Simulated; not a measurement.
Gas-phase electronic energies from the program, PBE0-D4/def2-TZVP geometries. CCSD(T)/CBS is the MP2 limit (def2-TZVPP, def2-QZVPP) plus CCSD(T) − MP2 in def2-TZVPP, frozen cores. This one scheme is used for every species. Functionals use def2-TZVPP. Each species was taken in one conformer, which may not be the lowest.

Reaction (silylene formation by 1,1-elimination): `CCO[SiH](C)F` → `C[Si]F` + `CCO`

```json
{"level": "r2SCAN-D4", "ΔE (kJ/mol)": "328.6"}
{"level": "ωB97X-V", "ΔE (kJ/mol)": "321.3"}
{"level": "r2SCAN", "ΔE (kJ/mol)": "325.4"}
{"level": "PBE0", "ΔE (kJ/mol)": "304.9"}
{"level": "MP2/def2-TZVPP", "ΔE (kJ/mol)": "328.5"}
{"level": "SCS-MP2/def2-TZVPP", "ΔE (kJ/mol)": "320.5"}
{"level": "HF/CBS(def2)", "ΔE (kJ/mol)": "319.3"}
{"level": "CCSD/CBS(def2)", "ΔE (kJ/mol)": "314.0"}
```

Question: What does CCSD(T)/CBS give? (Best estimate.)

Answer: The calculation gave: +314.1 kJ/mol. The listed levels differ from it by 14.5, 7.2, 11.3, -9.2, 14.4, 6.4, 5.2, -0.1 kJ/mol.

Largest T1 diagnostic among the species: 0.014.

The D4 term adds +15.8 kJ/mol with B3LYP and +9.1 kJ/mol with PBE0; it sums over pairs of atoms, weighted by their polarisabilities, and B3LYP, whose exchange is more repulsive, gets the larger term. From PBE to PBE0 (25 % exact exchange), in def2-TZVPP and without D4, ΔE moves by +19.7 kJ/mol.

B3LYP here is the variant with VWN-RPA as its local correlation; programs differ in this.

CCSD(T)/CBS has its own doubt, a few kJ/mol and more with outer-core shells, so smaller differences from it don't rank the levels.

Wall times of runs on species here (6 to 15 atoms): PBE0-D4/def2-TZVPP single point (3 runs), 1.2 to 4.1 s each on 2 to 4 threads, plus one NVIDIA H100 GPU for one of the runs; CCSD(T)/def2-QZVPP single point, 2 min on 4 threads. They ran on AMD EPYC 7R13 or Arm Neoverse N1 (where recorded). Some hosts and some GPUs were shared, so the times are rough. The program was a development build.
